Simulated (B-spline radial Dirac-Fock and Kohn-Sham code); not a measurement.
Subshell cross sections of Cf²⁺, photon energy 1520 eV

System: californium as Cf²⁺ in the configuration [Rn] 5f10.

These are calculated numbers from a B-spline atomic structure program; the model is the independent-particle Dirac-Slater model, thresholds from Dirac-Fock. The asymmetry parameter β is from the dipole term alone. Kinetic energies are from the vacuum level. Open shells are spread statistically over j, without multiplet splitting.

The last column is dσ/dΩ = σ/(4π) · [1 + β P₂(cos θ)] at θ = 90° from the polarisation vector of linearly polarised light.

```csv
subshell,electrons,binding (eV),kinetic (eV),σ (kb),β,dσ/dΩ (kb/sr)
4p3/2,4,1316.3,203.7,117,0.19,8.43
4d3/2,4,1015.4,504.6,165,0.26,11.5
4d5/2,6,955.6,564.4,259,0.68,13.6
4f5/2,6,557.6,962.4,391,0.83,18.2
4f7/2,8,541.8,978.2,499,0.86,22.6
5s,2,441.1,1078.9,10.8,1.40,0.256
5p1/2,2,361.8,1158.2,8.95,1.14,0.307
5p3/2,4,278.8,1241.2,36.5,1.15,1.23
5d3/2,4,160.6,1359.4,39.3,0.94,1.66
5d5/2,6,148.1,1371.9,58.3,1.24,1.76
5f5/2,4.29,22.79,1497.2,25.2,1.06,0.945
5f7/2,5.71,21.06,1498.9,31.3,1.07,1.16
6s,2,78.99,1441.0,2.40,1.47,0.0510
6p1/2,2,53.61,1466.4,1.72,1.29,0.0485
6p3/2,4,39.96,1480.0,5.61,1.24,0.169
```

Branching ratios of the spin-orbit partners (statistical value in brackets): 4d 1.57 (1.50), 4f 1.28 (1.33), 5p 4.08 (2.00), 5d 1.48 (1.50), 5f 1.24 (1.33), 6p 3.27 (2.00).
